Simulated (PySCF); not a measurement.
Match each property card to its molecule.

Structures:
1. `C=C/C=C/c1ccccn1`
2. `C[SiH2][Si]([SiH3])([SiH3])[SiH3]`
3. `F[C@@H]1SCS[SiH2][C@H]1S[SiH3]`
4. `C=C[C@@H](Cl)[Si@@H](O)CCC`

Card P (geometry GFN2-xTB):
- Rotational constants A, B, C: 1.019, 0.769, 0.765 GHz
- 13C chemical shifts (computed TMS as zero) by class (GIAO PBE0/pcSseg-1): -7.5 (1 C) ppm
- Point group: Cs
- Isotropic shieldings of nuclei other than C and H, by class (GIAO PBE0/pcSseg-1): 418 (1 Si), 459 (3 Si), 513 (1 Si) ppm

Card Q (geometry GFN2-xTB):
* Rotational constants A, B, C: 4.825, 0.626, 0.554 GHz
* Dipole moment (PBE0/pcSseg-1): 1.66 D
* Isotropic shieldings of nuclei other than C and H, by class (GIAO PBE0/pcSseg-1): -76 (1 N) ppm
* Point group: Cs
* HOMO energy (PBE0/pcSseg-1): -6.30 eV
* 13C chemical shifts (computed TMS as zero) by class (GIAO PBE0/pcSseg-1): 160.8 (1 C), 155.6 (1 C), 145.3 (1 C), 144.3 (1 C), 142.5 (1 C), 138.4 (1 C), 129.1 (1 C), 128.7 (1 C), 126.1 (1 C) ppm

Card R (geometry GFN2-xTB):
- Rotational constants A, B, C: 1.132, 0.534, 0.473 GHz
- Point group: C1
- Dipole moment (PBE0/pcSseg-1): 2.49 D
- HOMO energy (PBE0/pcSseg-1): -6.79 eV

Card S (geometry GFN2-xTB):
- Rotational constants A, B, C: 1.451, 0.623, 0.566 GHz
- Point group: C1
- Isotropic shieldings of nuclei other than C and H, by class (GIAO PBE0/pcSseg-1): 312 (1 O), 359 (1 Si), 850 (1 Cl) ppm
- HOMO energy (PBE0/pcSseg-1): -7.37 eV

Each SMILES stands for a single optimised conformer of the isolated species, non-relativistic unless stated. Electronic properties by PySCF. NMR classes are plain means over equivalent atoms (diastereotopic ones count apart unless rotation or inversion swaps them), as if these changed places fast.

Task: Which card belongs to which structure?

Result: P = 2, Q = 1, R = 3, S = 4. What ties each card to its structure:
- 1 (card Q), C9H9N, monoisotopic mass 131.1 u, 10 heavy atoms: 9 C in 9 classes; the least shielded carbon (160.8 ppm) is a substituted aromatic carbon; an asymmetric top with C = 0.554 GHz; dipole 1.66 D.
- 2 (card P), CH14Si5, monoisotopic mass 166.0 u, 6 heavy atoms: 1 C in 1 class; an asymmetric top with C = 0.765 GHz, the highest such constant on the cards.
- 3 (card R), C3H9FS3Si2, monoisotopic mass 215.9 u, 9 heavy atoms: an asymmetric top with C = 0.473 GHz, the lowest such constant on the cards; dipole 2.49 D.
- 4 (card S), C6H13ClOSi, monoisotopic mass 164.0 u, 9 heavy atoms: an asymmetric top with C = 0.566 GHz.

Run times: 4 timed runs behind this (PBE0/pcSseg-1 NMR shielding; inputs of 18 to 22 atoms) took 37 s to 1.9 min of wall time each, on one thread of Arm Neoverse N1 or Intel Xeon at 2.7 GHz (where recorded). Some hosts were shared with other jobs.
